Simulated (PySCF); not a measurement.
Al₂Br₄H₂, neutral, multiplicity 1. Atoms are numbered in the order given.

```xyz
8

Al     0.0000     0.0000     1.2926
Al     0.0000     0.0000    -1.2926
H     -1.1761     0.0000     0.0000
Br     0.0000     2.0006     2.3251
Br     0.0000    -2.0006     2.3251
H      1.1761     0.0000     0.0000
Br     0.0000     2.0006    -2.3251
Br     0.0000    -2.0006    -2.3251
```
Charge 0, spin multiplicity 1.

Geometry: PBE-D3(BJ)/def2-SVP. The isomer is the one that the SMILES or the coordinates give; other isomers of the formula were not compared.

Level of theory: PBE/def2-TZVP in PySCF.

ESP charges are fitted to the potential on shells at 1.4 to 2.0 van der Waals radii. Atomic charges (e):

| atom | Löwdin | IAO | Mulliken | ESP fit |
|---|---|---|---|---|
| Al1 | -0.75 | 0.67 | 0.39 | (withheld) |
| Al2 | -0.75 | 0.67 | 0.39 | (withheld) |
| H3 | 0.08 | -0.19 | -0.04 | (withheld) |
| Br4 | 0.33 | -0.24 | -0.17 | (withheld) |
| Br5 | 0.33 | -0.24 | -0.17 | (withheld) |
| H6 | 0.08 | -0.19 | -0.04 | (withheld) |
| Br7 | 0.33 | -0.24 | -0.17 | (withheld) |
| Br8 | 0.33 | -0.24 | -0.17 | (withheld) |

Task: Fill in the missing entries. (An estimate is asked for; the answer gives what the named calculation found.)

Result: 
- Al1, ESP fit: 0.18
- Al2, ESP fit: 0.18
- H3, ESP fit: 0.04
- Br4, ESP fit: -0.11
- Br5, ESP fit: -0.11
- H6, ESP fit: 0.04
- Br7, ESP fit: -0.11
- Br8, ESP fit: -0.11
